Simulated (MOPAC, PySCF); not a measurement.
C5H12O2 with the pieces (SMILES) CC(C)(CO)CO, neutral singlet in the gas phase. 

Z-matrix (Å, degrees):
```
C
C 1 1.5336
H 2 1.1089 1 108.35
H 2 1.1100 3 107.08 1 -117.44
O 2 1.4151 3 111.35 4 -121.60
H 5 0.9643 2 108.60 3 57.35
C 1 1.5354 2 108.56 3 -59.58
H 7 1.0987 1 110.13 2 -177.47
H 7 1.1020 8 108.44 1 121.71
H 7 1.1029 8 107.78 9 116.74
C 1 1.5364 2 110.01 3 61.15
H 11 1.0989 1 110.18 2 175.03
H 11 1.0997 12 108.75 1 121.24
H 11 1.1022 12 108.57 13 117.36
C 1 1.5367 2 108.52 3 -178.71
H 15 1.1047 1 108.69 2 -59.64
H 15 1.1108 16 107.32 1 -117.32
O 15 1.4153 16 111.79 17 -122.03
H 18 0.9641 15 108.38 16 51.50
```
Charge 0, multiplicity 1.

All levels are single points at this geometry (B3LYP-D3(BJ)/def2-SVP); Pople sets use spherical d functions. Orbital energies aren't observables, and empty levels follow the basis.

CAM-B3LYP-D3(BJ)/def2-TZVP in PySCF gives gap (eV) = 10.84.

Q: Estimate the gap (eV) from each of these levels: PBE0-D3(BJ)/def2-TZVP in PySCF; B3LYP/6-31G* in PySCF; HF/6-31G* in PySCF; AM1 in MOPAC; PM6 in MOPAC.

A: 
```
level                           gap (eV)
------------------------------  --------
PBE0-D3(BJ)/def2-TZVP in PySCF      8.59
B3LYP/6-31G* in PySCF               8.95
HF/6-31G* in PySCF                 17.50
AM1 in MOPAC                       14.04
PM6 in MOPAC                       12.84
```
